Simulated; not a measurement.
Results of a calculation; reference values are marked as such.
Ta3+, configuration [Kr] 4d10 4f14 5s1.75 5p6 5d2.25 (fractional occupations, a model configuration). Level of theory: non-relativistic Kohn-Sham, LDA (Slater exchange, Perdew-Zunger correlation), spin-unpolarised, spherical densities, point nucleus; relativity is left out, which matters for an element this heavy (a radial shooting solver on a logarithmic mesh with Libxc functionals).

Local quantities along the radius. ELF = 1/(1 + alpha^2) is the electron localisation function; alpha = (tau - tau_W)/tau_unif compares the Pauli kinetic energy density with that of the uniform gas; s = |grad rho|/(2 (3 pi^2)^(1/3) rho^(4/3)) is the reduced gradient; 4 pi r^2 rho is in e/bohr; -r V(r) is the screened charge that the Kohn-Sham potential presents (atomic units).

r (bohr)    ELF    alpha       s  4 pi r^2 rho  -r V(r)
0.001088  0.999  0.02352  0.3811         3.526    72.54
0.001474  0.999  0.02537  0.3882         6.120    72.38
0.001998  0.999  0.02813  0.3981         10.41    72.16
0.00273   0.999  0.03249  0.4121         17.47    71.85
0.0037    0.998  0.03935  0.4313         27.87    71.44
0.005014  0.997  0.05104  0.4581         42.29    70.89
0.006795  0.995  0.07260  0.4958         60.04    70.16
0.00921   0.987   0.1166  0.5481         78.08    69.19
0.01248   0.955   0.2171  0.6160         90.81    67.93
0.01692   0.821   0.4673  0.6824         93.10    66.31
0.02293   0.495    1.010  0.6656         87.18    64.25
0.03132   0.328    1.431  0.4493         87.09    61.61
0.04245   0.509   0.9828  0.2754         105.4    58.44
0.05753   0.713   0.6348  0.3283         127.2    54.60
0.07796   0.621   0.7820  0.4467         122.2    50.10
0.1057    0.371    1.302  0.3727         104.5    44.95
0.1432    0.543   0.9167  0.2268         113.5    39.26
0.1941    0.704   0.6481  0.3856         110.9    33.22
0.263     0.354    1.350  0.4945         71.25    27.07
0.3593    0.442    1.123  0.1622         66.36    20.84
0.487     0.722   0.6204  0.3215         70.41    15.26
0.66      0.528   0.9451  0.5807         40.48    10.88
0.8945    0.300    1.526  0.5603         19.13    7.813
1.212     0.559   0.8891  0.5427         12.32    5.790
1.643     0.571   0.8669  0.9090         6.072    4.563
2.227     0.204    1.974   1.646         1.755    3.905
3.018     0.026    6.151   3.221        0.3154    3.543
4.123     0.002    24.09   8.343       0.02958    3.294
5.587     0.000    175.0   31.61      0.001055    3.120

On this mesh the ELF has minima near r = 0.031, 0.11, 0.31, 0.89 bohr, which separate the shells, and maxima near 0.058 (0.71), 0.19 (0.70), 0.49 (0.72), 1.4 (0.63).

Time and hardware: the calculation behind this took 0.18 s (wall time) on one thread (processor not recorded).
